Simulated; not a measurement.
C₃H₃N₂, charge -1, singlet, geometry from GFN2-xTB (a state made from the parent by changing its charge) (a gas-phase anion, which may not be bound at this level); R2SCAN/3-21G run with an electronic-structure code.

Starting point, a job that works:

The input:
Input:
```yaml
crystal:
  periodic: [false, false, false]
  atoms:
    - {symbol: C, position_ang: [-0.98064296, -0.44169372, 0.33910862]}
    - {symbol: C, position_ang: [-0.78671266, 0.71385808, -0.37846853]}
    - {symbol: N, position_ang: [0.54588291, 0.89431659, -0.58365786]}
    - {symbol: C, position_ang: [1.07915436, -0.16618464, 0.02403332]}
    - {symbol: N, position_ang: [0.22576324, -1.01314642, 0.60084281]}
    - {symbol: H, position_ang: [-1.90558721, -0.89219903, 0.67960034]}
    - {symbol: H, position_ang: [-1.51764997, 1.41936128, -0.75583757]}
    - {symbol: H, position_ang: [2.15092169, -0.33123172, 0.04790212]}
basis:
  gaussian:
    orbitals: 3-21G.json
hamiltonian:
  xc: r2scan
total_charge: -1
```
The basis file holds 3-21G in the JSON format of the Basis Set Exchange.

It converges to -224.23584 Eh.

Edit:
```diff
   xc: r2scan
-total_charge: -1
+total_charge: -1.5
```

### Question
What does the program do after this edit?

### Answer
The charge isn't a whole number. The program stops before any SCF cycle: `Error: invalid value for 'total_charge': a molecule in open space takes a whole number`.

Edit:
```diff
 total_charge: -1
+magnetization: {spin_polarized: true, initial_magnetization: 1}
```

### Question
What happens when this is run?

### Answer
initial_magnetization was given the multiplicity, not the unpaired electrons. The program stops before any SCF cycle: `Error: a molecule whose nuclei and cores have a total charge of 35 cannot have a net charge of -1 together with 1 unpaired electrons`.

Edit:
Input:
```diff
 hamiltonian:
-  xc: r2scan
+  xc: r2sacn
 total_charge: -1
```

### Question
What happens when this is run?

### Answer
The functional is misspelt as r2sacn. The program stops before any SCF cycle: `Error: YAML parse error: error: line 16 column 7: hamiltonian.xc: unknown variant 'r2sacn', expected one of 'lda', 'lda-pw', 'pw92', 'pbe', 'pbesol', 'rpbe', 'revpbe', 'blyp', 'pbe0', 'revpbe0', 'b3lyp', 'b3lyp5', 'hse06', 'wpbeh', 'hiss', 'lc_wpbe', 'cam_b3ly`.

Edit:
Input:
```diff
   atoms:
-    - {symbol: C, position_ang: [-0.98064296, -0.44169372, 0.33910862]}
-    - {symbol: C, position_ang: [-0.78671266, 0.71385808, -0.37846853]}
-    - {symbol: N, position_ang: [0.54588291, 0.89431659, -0.58365786]}
-    - {symbol: C, position_ang: [1.07915436, -0.16618464, 0.02403332]}
-    - {symbol: N, position_ang: [0.22576324, -1.01314642, 0.60084281]}
-    - {symbol: H, position_ang: [-1.90558721, -0.89219903, 0.67960034]}
-    - {symbol: H, position_ang: [-1.51764997, 1.41936128, -0.75583757]}
-    - {symbol: H, position_ang: [2.15092169, -0.33123172, 0.04790212]}
+    - {symbol: C, position_ang: [-1.85314662, -0.83468016, 0.64082242]}
+    - {symbol: C, position_ang: [-1.48667147, 1.34899626, -0.71520187]}
+    - {symbol: N, position_ang: [1.03156920, 1.69001342, -1.10295351]}
+    - {symbol: C, position_ang: [2.03930619, -0.31404346, 0.04541639]}
+    - {symbol: N, position_ang: [0.42663069, -1.91456926, 1.13542835]}
+    - {symbol: H, position_ang: [-3.60103793, -1.68601182, 1.28425852]}
+    - {symbol: H, position_ang: [-2.86794280, 2.68220409, -1.42832600]}
+    - {symbol: H, position_ang: [4.06465291, -0.62593723, 0.09052189]}
 basis:
```

### Question
What happens when this is run?

### Answer
Coordinates in bohr were typed under position_ang. The run ends without an error, but with the wrong result: -222.98168 Eh against -224.23584 Eh for the correct input (787.0 kcal/mol).
